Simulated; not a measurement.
Reaction: MgF2 (SMILES [F][Mg][F]) → MgF2 (parent SMILES [F][Mg][F], triplet)
Each species at its own B3LYP-D3(BJ)/def2-TZVP minimum. The singlet is linear; the triplet is strongly bent (C2v), with its two F atoms drawn close together on one side of Mg, so its parent SMILES doesn't describe its bonding.

Wanted: adiabatic triplet-singlet gap (electronic), in kcal/mol. Radicals and triplets start from unrestricted determinants; spin-orbit coupling is neglected. Cores are frozen in correlated methods. No relativity. CBS(X,Y): correlation extrapolated as X^-3, Hartree-Fock from the larger set. A bracket is a step between two methods taken in the basis named. Double hybrids freeze cores in their MP2 part. The UHF reference of F2Mg (parent SMILES [F][Mg][F], triplet) is spin-contaminated (<S^2> up to 0.04 over the pure value in the sets run). The determinant of F2Mg (parent SMILES [F][Mg][F], triplet) is a saddle point of the SCF energy; a lower one exists, which strains HF and MP2. The spin of F2Mg (parent SMILES [F][Mg][F], triplet) was assumed, and the determinant used is the one with the lowest CCSD energy among those compared, not the lowest SCF energy.

CCSD(T)/CBS(def2-TZVPP,def2-QZVPP) + [CCSDT(Q) - CCSD(T)]/def2-TZVPP gives 127.9 kcal/mol.

Task: How far off this value is PBE/def2-TZVPD, in which direction, and how far these levels: r2SCAN/def2-TZVPD, B3LYP/def2-TZVPD, PBE0/def2-TZVPD, wB97M-V/def2-TZVPD, B2PLYP/def2-TZVPD, CCSD(T)/CBS(def2-TZVPP,def2-QZVPP)?

Result: PBE gives 104.7 kcal/mol, 23.2 kcal/mol below it. Differences of the others: r2SCAN/def2-TZVPD -21.1; B3LYP/def2-TZVPD -16.3; PBE0/def2-TZVPD -16.8; wB97M-V/def2-TZVPD -7.8; B2PLYP/def2-TZVPD -8.5; CCSD(T)/CBS(def2-TZVPP,def2-QZVPP) 0.9 kcal/mol.
